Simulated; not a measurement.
All-electron atom: Fl in [Rn] 5f14 6d10 7s2 7p2 (a chosen configuration; the ground configuration is not known). Calculated with a radial shooting solver on a logarithmic mesh with Libxc functionals: scalar-relativistic Kohn-Sham, r2SCAN, spin-polarised, spherical densities, finite nucleus; open shells are filled with parallel spins first (spin-orbit coupling, left out, can overturn this in heavy ions); meta-GGA in the generalised Kohn-Sham scheme; Fermi nuclear charge, rms radius 6.1 fm (estimated from 0.836 A^(1/3) + 0.57 fm).

Normalised radial functions P(r) = r R(r), r in bohr:

```
   r/bohr * 6p down, o 6d down, + 7s up (the largest magnitude, 1.16, reaches the edge; | marks zero, & curves that meet)
0.0008416                             &+
 0.001159                             & +
 0.001609                             & +
 0.002216                             o*+
 0.003051                             o*+
 0.004236                             o*+
 0.005833                             o+*
 0.008097                             o+ *
  0.01115                             &   *
  0.01548                           + |o   *
  0.02132                           + |o    *
  0.02936                           + |  o *
  0.04075                             +*  o
  0.05612                         *   | +   o
  0.07791                     *       |  + o
   0.1073                         *   |&
   0.1478                        o+   |     *
   0.2051                     o    +  |         *
   0.2825                            &|   +
   0.3921              *              |     +  o
     0.54                      *   +  |        o
   0.7436                   +     o   |               *
    1.032          o                  +                          *
    1.422        o                    |             +    *
    1.973              o              |      *          +
    2.718                      o      |*           +
    3.773                           o *     +
    5.195                             & +
    7.155                             &
    9.932                             &
```

6p down: eigenvalue -79.158 eV, 4 radial nodes at r = 0.0442, 0.125, 0.279, 0.595 bohr, <r> = 1.11 bohr, 90 % of the charge inside 1.58 bohr. 6d down: eigenvalue -17.480 eV, 3 radial nodes at r = 0.116, 0.293, 0.682 bohr, <r> = 1.53 bohr, 90 % of the charge inside 2.28 bohr. 7s up: eigenvalue -16.318 eV, 6 radial nodes at r = 0.00965, 0.0429, 0.112, 0.242, 0.491, 1.04 bohr, <r> = 2.21 bohr, 90 % of the charge inside 3.22 bohr.

Cost: the calculation behind this needed 0.43 s of wall time on one thread (processor not recorded).
